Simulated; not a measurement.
Results at the PBE0-D4/def2-TZVP geometry: size of the dipole moment (B3LYP/def2-TZVPP) 2.33 D; HOMO energy (PBE0/def2-TZVPP) -7.13 eV; HOMO–LUMO gap (B3LYP/def2-TZVPP) 5.08 eV.

Each molecule was computed in one conformer, which needn't be the lowest.

(1) Which molecule gave them?
A. `F[CH](F)[GeH2][SiH3]`
B. `OCN[SiH2]Br`
C. `OB1C=C1[SiH3]`
D. `[CH3][In]([SH])[SiH2]O`

Answers

(1) D. The others give `OB1C=C1[SiH3]`: 1.03, -7.35, 6.16; `F[CH](F)[GeH2][SiH3]`: 1.62, -8.21, 7.82; `OCN[SiH2]Br`: 2.90, -7.72, 7.41.

B3LYP here is the variant with VWN-RPA as its local correlation; programs differ in this.

Wall time of a run on species here: PBE0-D4/def2-TZVP vibrational analysis, 3.8 min. It ran on 2 threads of Arm Neoverse V2. Shared host; development build.
